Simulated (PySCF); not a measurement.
The aim was a calculation of H3As, triplet, at the geometry of the source list (a higher spin typed on purpose: for a closed-shell molecule this is an excited state) with SCAN/3-21G run with PySCF.

The PySCF input:
```python
from pyscf import gto, scf, dft

mol = gto.Mole()
mol.atom = '''
As    0.00755890   -0.00491329    1.24495157
H    -1.36230356   -1.83681379   -0.42613324
H    -0.92577683    2.10836744   -0.39362995
H     2.28052149   -0.26664036   -0.42518838
'''
mol.basis = '3-21g'
mol.charge = 0
mol.spin = 2
mol.verbose = 4
mol.build()

mf = dft.UKS(mol)
mf.xc = 'scan'
mf.kernel()
```

Output, abridged:

```
PySCF version 2.14.0

[INPUT] verbose = 4
[INPUT] num. atoms = 4
[INPUT] num. electrons = 36
[INPUT] charge = 0
[INPUT] spin (= nelec alpha-beta = 2S) = 2
[INPUT] symmetry False subgroup None
[INPUT] Mole.unit = angstrom
[INPUT] Symbol           X                Y                Z      unit          X                Y                Z       unit  Magmom
[INPUT]  1 As     0.007558900000  -0.004913290000   1.244951570000 AA    0.014284250803  -0.009284772471   2.352617505647 Bohr   0.0
[INPUT]  2 H     -1.362303560000  -1.836813790000  -0.426133240000 AA   -2.574380626920  -3.471075004924  -0.805275116174 Bohr   0.0
[INPUT]  3 H     -0.925776830000   2.108367440000  -0.393629950000 AA   -1.749464661168   3.984237031550  -0.743852799926 Bohr   0.0
[INPUT]  4 H      2.280521490000  -0.266640360000  -0.425188380000 AA    4.309561037285  -0.503877254155  -0.803489589547 Bohr   0.0

nuclear repulsion = 18.8940846736142
number of shells = 16
number of NR pGTOs = 63
number of NR cGTOs = 28
basis = 3-21g
ecp = {}

******** <class 'pyscf.dft.uks.UKS'> ********
method = UKS
initial guess = minao
damping factor = 0
level_shift factor = 0
DIIS = <class 'pyscf.scf.diis.CDIIS'>
diis_start_cycle = 1
diis_space = 8
diis_damp = 0
SCF conv_tol = 1e-09
SCF conv_tol_grad = None
SCF max_cycles = 50
direct_scf = True
direct_scf_tol = 1e-13
number electrons alpha = 19  beta = 17
XC library pyscf.dft.libxc version 7.1.2
    S. Lehtola, C. Steigemann, M. J. T. Oliveira, and M. A. L. Marques,  SoftwareX 7, 1–5 (2018)
XC functionals = scan
    J. Sun, A. Ruzsinszky, and J. P. Perdew,  Phys. Rev. Lett. 115, 036402 (2015)
    J. Sun, A. Ruzsinszky, and J. P. Perdew,  Phys. Rev. Lett. 115, 036402 (2015)
radial grids:
    Treutler-Ahlrichs [JCP 102, 346 (1995); DOI:10.1063/1.469408] (M4) radial grids

becke partition: Becke, JCP 88, 2547 (1988); DOI:10.1063/1.454033
pruning grids: <function nwchem_prune>
grids dens level: 3
symmetrized grids: False
atomic radii adjust function: <function treutler_atomic_radii_adjust>
small_rho_cutoff = 0
Set gradient conv threshold to 3.16228e-05
tot grids = 49848
init E= -2224.39687753214

cycle= 1 E= -2226.61350846536  delta_E= -2.22  |g|= 0.144  |ddm|= 1.14

cycle= 2 E= -2226.23549810156  delta_E= 0.378  |g|= 0.437  |ddm|= 1.18
cycle= 3 E= -2226.62964922615  delta_E= -0.394  |g|= 0.143  |ddm|= 1.24
cycle= 4 E= -2226.653449722  delta_E= -0.0238  |g|= 0.0914  |ddm|= 0.259
cycle= 5 E= -2226.63802116359  delta_E= 0.0154  |g|= 0.118  |ddm|= 0.381
cycle= 6 E= -2226.67092561214  delta_E= -0.0329  |g|= 0.0357  |ddm|= 0.318
cycle= 7 E= -2226.67532870532  delta_E= -0.0044  |g|= 0.0194  |ddm|= 0.129
cycle= 8 E= -2226.67920777768  delta_E= -0.00388  |g|= 0.0125  |ddm|= 0.177
cycle= 9 E= -2226.68103507077  delta_E= -0.00183  |g|= 0.015  |ddm|= 0.0771
cycle= 10 E= -2226.67656906213  delta_E= 0.00447  |g|= 0.0184  |ddm|= 0.335
cycle= 11 E= -2226.67702132421  delta_E= -0.000452  |g|= 0.00544  |ddm|= 0.0423
cycle= 12 E= -2226.67692744552  delta_E= 9.39e-05  |g|= 0.00122  |ddm|= 0.0561
cycle= 13 E= -2226.67694023347  delta_E= -1.28e-05  |g|= 0.00105  |ddm|= 0.00819
cycle= 14 E= -2226.67693632982  delta_E= 3.9e-06  |g|= 0.000461  |ddm|= 0.0134
cycle= 15 E= -2226.67694310699  delta_E= -6.78e-06  |g|= 0.0004  |ddm|= 0.0106
cycle= 16 E= -2226.67694913083  delta_E= -6.02e-06  |g|= 0.00038  |ddm|= 0.0088
cycle= 17 E= -2226.67697045302  delta_E= -2.13e-05  |g|= 0.000311  |ddm|= 0.0343
cycle= 18 E= -2226.67698903987  delta_E= -1.86e-05  |g|= 0.000212  |ddm|= 0.0429
cycle= 19 E= -2226.67699571746  delta_E= -6.68e-06  |g|= 0.000175  |ddm|= 0.026
cycle= 20 E= -2226.67699856204  delta_E= -2.84e-06  |g|= 0.00025  |ddm|= 0.0188
cycle= 21 E= -2226.67699970605  delta_E= -1.14e-06  |g|= 0.00011  |ddm|= 0.0137
cycle= 22 E= -2226.67699980685  delta_E= -1.01e-07  |g|= 7.44e-05  |ddm|= 0.00196
cycle= 23 E= -2226.67700000152  delta_E= -1.95e-07  |g|= 2.94e-05  |ddm|= 0.00985
cycle= 24 E= -2226.6770000031  delta_E= -1.57e-09  |g|= 7.84e-06  |ddm|= 0.00136
cycle= 25 E= -2226.67700000498  delta_E= -1.88e-09  |g|= 2.65e-06  |ddm|= 0.000746
cycle= 26 E= -2226.67700000507  delta_E= -9.41e-11  |g|= 2.47e-06  |ddm|= 0.000113
Extra cycle  E= -2226.67700000522  delta_E= -1.46e-10  |g|= 4.55e-06  |ddm|= 2.64e-05
converged SCF energy = -2226.67700000522  <S^2> = 2.6097864  2S+1 = 3.3821806
```

**Question.** What went wrong, and how is it mended?

**Answer.** Coordinates in bohr were typed where the program reads ångström. The run ends without an error, but with the wrong result: -2226.67700 Eh against -2226.78991 Eh for the correct input (70.9 kcal/mol). Signs: nuclear repulsion 18.89 Eh in place of 35.70 Eh; <S^2> 2.61 in place of 2.00. Mend: convert the coordinates to ångström or declare the unit.
```diff
 mol.atom = '''
-As    0.00755890   -0.00491329    1.24495157
-H    -1.36230356   -1.83681379   -0.42613324
-H    -0.92577683    2.10836744   -0.39362995
-H     2.28052149   -0.26664036   -0.42518838
+    As    0.004000   -0.002600    0.658800
+    H    -0.720900   -0.972000   -0.225500
+    H    -0.489900    1.115700   -0.208300
+    H     1.206800   -0.141100   -0.225000
 '''
```
